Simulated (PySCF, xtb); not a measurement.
B(H)3(AsH3) (AsBH6), SMILES B.[AsH3] (of its parts, which are bonded in the computed structure), neutral, multiplicity 1.

GFN2-xTB run with xtb at its own geometry gives an orbital gap of 6.60 eV and a dipole moment of 3.12 D.

Geometry optimised at PBE0-D3(BJ)/def2-TZVP.

What does PBE0/def2-TZVPD run with PySCF give? (The exact figures need the calculation; the answer reports its results.)

gap 8.28 eV (levels -8.64 and -0.36 eV), dipole 3.86 D.
